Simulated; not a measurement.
HGe, charge +1, singlet, geometry from GFN2-xTB (a state made from the parent by changing its charge); HF/6-31G*.

The program was given this input:
Input:
```yaml
crystal:
  periodic: [false, false, false]
  atoms:
    - {symbol: Ge, position_ang: [-0.00000000, -0.00000000, -0.04941072]}
    - {symbol: H, position_ang: [0.00000000, 0.00000000, 1.58114315]}
basis:
  gaussian:
    orbitals: 6-31G*
hamiltonian:
  xc: hf
total_charge: 1
magnetization: {spin_polarized: true}
```

### Question
Write the output that the program gives for this input, abridged.

### Answer

```
Functional definition: HF
342 factors; integrals over basis functions are off by at most 5.2e-4 eV
mean field evaluation 1: about -56472.5027 eV, gradient 6.2e0 eV
mean field evaluation 2: about -56472.5171 eV, gradient 6.2e0 eV
mean field evaluation 4: about -56472.8255 eV, gradient 8.0e-1 eV
mean field evaluation 8: about -56472.8285 eV, gradient 5.5e-4 eV
mean field evaluation 16: about -56472.7913 eV, gradient 4.3e-1 eV
mean field evaluation 32: about -56471.9132 eV, gradient 4.5e0 eV
mean field -56472.82853012 eV, -2075.3381698239 hartree, gradient 5.3e-6 eV, S^2 0.000000; 0 other end points of the search recorded, 0 dependent functions left out
reference -56472.82853012 eV, -2075.3381698239 hartree; 16, 16 occupied and 21, 21 virtual orbitals, 342 factors
Total energy: -56472.82853012 eV, -2075.3381698239 hartree
```
